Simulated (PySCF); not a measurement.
Compound: Hf(C5H4BH2)Cl3, C5H6BCl3Hf (singlet state).
Bonds: Hf1–C2, Hf1–C4, Hf1–C5, Hf1–C6, Hf1–C7, Hf1–Cl14, Hf1–Cl15, Hf1–Cl16, C2–B3, C2–C4, C2–C7, C4–C5, C5–C6, C6–C7. Hydrogens: H8, H9 on B3; H10 on C4; H11 on C5; H12 on C6; H13 on C7.

NICS is the negative of the GIAO shielding at a point without a nucleus: at the ring centre (0) and 1 Å above and below it (1); zz is the component along the ring normal. Level: GIAO B3LYP/pcSseg-1 (def2-TZVP on Hf) (PySCF, non-relativistic apart from core potentials, gas phase) on the PBE0-D3(BJ)/def2-SVP geometry, one conformer. Atoms past krypton carry core potentials. Spin–orbit coupling is left out although an atom past zinc is present.

Ring bond lengths (Å): C2–C4 1.438, C4–C5 1.403, C5–C6 1.429, C6–C7 1.403, C7–C2 1.437.

Task: What do the NICS probes read (ppm)?

Result: 
```csv
ring,type,NICS(0),"NICS(1), two faces","NICS(1)zz, two faces",rms pucker (Å),"centre to ring atoms, mean (Å)"
C2–C4–C5–C6–C7,5-membered carbocycle,-14.7,-10.6 / -22.6,-27.6 / -23.4,0.01,1.21
```

Task: What do they say, and how far can they be read as aromaticity?

Result: 
- C2–C4–C5–C6–C7: mean NICS(1)zz -25.5 ppm, shielded. C2, C4, C5, C6, C7 have four or more neighbours; no verdict on aromaticity is drawn. The two faces differ by 4.2 ppm, so no symmetry operation interchanges them.

Task: How do the values depend on the level or the medium?

Result: 
```
                                level  NICS(0), C2–C4–C5–C6–C7  mean NICS(1)zz, C2–C4–C5–C6–C7
B3LYP/pcSseg-1 (def2-TZVP on Hf), gas                    -14.7                           -25.5
 PBE0/pcSseg-1 (def2-TZVP on Hf), gas                    -15.1                           -26.8
```

The geometry is the same throughout.

Wall times with 16 atoms in the input: B3LYP/pcSseg-1 Hf:def2-TZVP NMR shielding, 65 s; PBE0/pcSseg-1 Hf:def2-TZVP NMR shielding, 85 s. They ran on one thread of Arm Neoverse V1. The times give a sense of scale, and aren't a controlled comparison. The hosts were shared with other jobs.
